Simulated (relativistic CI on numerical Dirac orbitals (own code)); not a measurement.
These numbers are calculated, not measured: Dirac-Coulomb-Breit CI, orbitals from a KLI potential per configuration, model QED (radiative potential, 1s self-energy scaled to tabulated hydrogen-like ionisation energies up to Z = 110 and extrapolated), unscaled Slater integrals (own radial code, finite nucleus).

CI space (outside the closed core [Ne]): 3s²3p⁶3d⁹, 3s²3p⁵3d¹⁰, 3s3p⁶3d¹⁰, 3s²3p⁶3d⁸4s, 3s²3p⁶3d⁸4p, 3s²3p⁶3d⁸4d, 3s²3p⁶3d⁷4s², 3s²3p⁵3d⁹4s, 3s²3p⁴3d¹⁰4s, 3s²3p⁶3d⁸4f, 3s²3p⁶3d⁷4s4p, 3s²3p⁴3d¹⁰4p, 3s²3p⁵3d⁹4p, 3s²3p⁶3d⁷4s4d, 3s²3p⁴3d¹⁰4d, 3s²3p⁶3d⁷4p², 3s²3p⁶3d⁸5s, 3s²3p⁵3d⁸4s², 3s²3p⁵3d⁹4d, 3s²3p⁶3d⁸5p, 3s3p⁵3d¹⁰4s, 3s²3p⁶3d⁷4p4d, 3s²3p⁵3d⁹4f, 3s²3p⁵3d⁸4s4p, 3s²3p⁶3d⁸5d, 3s²3p⁶3d⁸5f, 3s²3p⁶3d⁸5g, 3s3p⁶3d⁹4s, 3s²3p⁶3d⁷4d², 3s3p⁵3d¹⁰4p, 3s²3p⁵3d⁸4s4d, 3s²3p⁵3d⁸4p², 3s²3p⁴3d⁹4s², 3s²3p⁶3d⁸6s, 3s3p⁵3d¹⁰4d, 3s3p⁶3d⁸4s². Levels of other configurations are missing.

At this charge energies of transitions that change n are usually good to better than 1 %, and those within a shell (Δn = 0) to a few per cent.

Outline of the computed level scheme of Og XCII. Lowest level of each configuration: 3s²3p⁶3d⁹ ²D5/2 at 0.00 eV; 3s²3p⁵3d¹⁰ ²P°3/2 at 1336.91 eV; 3s²3p⁶3d⁸4s ⁴F9/2 at 4301.21 eV; 3s²3p⁶3d⁸4p ⁴D°7/2 at 4511.79 eV; 3s3p⁶3d¹⁰ ²S1/2 at 5591.46 eV; 3s²3p⁵3d⁹4s ⁴F°9/2 at 5601.70 eV.

Some strong electric-dipole decays among the lowest 45 levels: 3s²3p⁵3d¹⁰ ²P°1/2 → 3s²3p⁶3d⁹ ²D3/2 (4.4e+14 s⁻¹); 3s3p⁶3d¹⁰ ²S1/2 → 3s²3p⁵3d¹⁰ ²P°3/2 (4.2e+14 s⁻¹); 3s²3p⁵3d⁹4s ²D°5/2 → 3s²3p⁶3d⁹ ²D5/2 (2.7e+14 s⁻¹); 3s²3p⁵3d⁹4s ²F°7/2 → 3s²3p⁶3d⁹ ²D5/2 (2.7e+14 s⁻¹); 3s²3p⁵3d⁹4s ²P°3/2 → 3s²3p⁶3d⁹ ²D5/2 (2.2e+14 s⁻¹); 3s²3p⁶3d⁸4p ²D°3/2 → 3s²3p⁶3d⁹ ²D3/2 (1.8e+14 s⁻¹); 3s²3p⁵3d⁹4s ²D°3/2 → 3s²3p⁶3d⁹ ²D5/2 (1.4e+14 s⁻¹); 3s²3p⁶3d⁸4p ²F°7/2 → 3s²3p⁶3d⁹ ²D5/2 (1.1e+14 s⁻¹).

LS names give the leading component of a level, which can be under half, so a name can repeat, a term be missing and a line seem to break the LS rules.

Run time: the run behind this took 5.9 s of wall time on one thread (processor not recorded).
